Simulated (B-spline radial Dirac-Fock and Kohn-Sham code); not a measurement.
# Md⁴⁷⁺: L2-M45M45 lines in intermediate coupling

System: Md⁴⁷⁺, [Kr] 4d10 4f8.

Input file task.json (cfg lists n, l and occupation; rrms is the nuclear radius in fm):

```json
{"items": [{
  "Z": 101,
  "q": 47,
  "cfg": [[1, 0, 2], [2, 0, 2], [2, 1, 6], [3, 0, 2], [3, 1, 6], [3, 2, 10], [4, 0, 2], [4, 1, 6], [4, 2, 10], [4, 3, 8]],
  "A": 258,
  "rrms": 5.8921,
  "do": ["binding", "quiet", "double"]
}]}
```

Command: `python xray_run.py task.json out`

Calculated with a radial atomic solver, using Dirac-Fock energy differences between relaxed states, corrected for Breit and QED terms. The two-hole levels come from diagonalising the Coulomb interaction among the jj configurations; intensities are independent-particle Coulomb rates. Kinetic energies are from the vacuum level. No correlation. Open outer shells are spectators and are not coupled to the holes.

```csv
kinetic energy (eV),J,leading jj holes (weight),leading LS term (weight),intensity (%)
15478.4,0,M4M4 (1.00),³P0 (0.56),1.7
15512.8,2,M4M4 (1.00),³F2 (0.65),18.0
15777.7,4,M4M5 (1.00),¹G4 (0.83),67.4
15778.8,1,M4M5 (1.00),³P1 (1.00),1.0
15785.3,2,M4M5 (1.00),³P2 (0.51),1.3
15799.5,3,M4M5 (1.00),³F3 (1.00),8.3
16031.8,0,M5M5 (1.00),¹S0 (0.56),0.1
16061.4,2,M5M5 (1.00),¹D2 (0.48),1.5
16073.7,4,M5M5 (1.00),³F4 (0.83),0.7
```

The strongest line, by its leading LS label ¹G4, lies at 15777.7 eV. The mean weight of the leading component is 1.00 in jj and 0.71 in LS coupling, so jj labels describe these levels better.
